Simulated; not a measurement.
Isolated molecules relaxed with PBE0-D4/def2-TZVP; ΔE leaves out vibrations. CBS: MP2 limit from def2 TZ/QZ plus the TZ coupled-cluster correction, frozen cores. This one scheme is used for every species. Scalar relativity is left out up to krypton. One conformer a species, not always the lowest.

Consider the ligand exchange at a Zn–S bond: `C[S][Zn][NH2]` + CH₃OH → `C[O][Zn][NH2]` + CH₃SH.

```csv
species,HF/def2-QZVPP energy (Eh)
`C[S][Zn][NH2]`,-2270.70461
CH₃OH,-115.10098
`C[O][Zn][NH2]`,-1948.01904
CH₃SH,-437.76589
```

**Question.** Work out ΔE.

**Answer.** ΔE = (-1948.01904) + (-437.76589) − (-2270.70461) − (-115.10098) = 0.02066 Eh = +54.2 kJ/mol. CCSD(T)/CBS gives +55.3 kJ/mol.

Largest T1 diagnostic among the species: 0.016.

At CCSD(T), def2-SVP lies −15.7 kJ/mol from the extrapolated value and def2-TZVPP −6.1 kJ/mol. In def2-TZVPP, CCSD(T) changes the Hartree–Fock value by −6.9 kJ/mol (the triples alone add +0.1 kJ/mol) and MP2 changes it by −5.1 kJ/mol. From BLYP to BHLYP (50 % exact exchange), in def2-TZVPP and without D4, ΔE moves by +8.4 kJ/mol.

Wall-clock times of runs on species here (6 atoms): CCSD(T)/def2-SVP single point (2 runs), 0.2 to 0.55 s each; CCSD(T)/def2-QZVPP single point (2 runs), 14 to 87 s each. They ran on 2 to 4 threads of Intel Xeon 6975P-C (where recorded). Some hosts were shared with other jobs. The program was a development build.
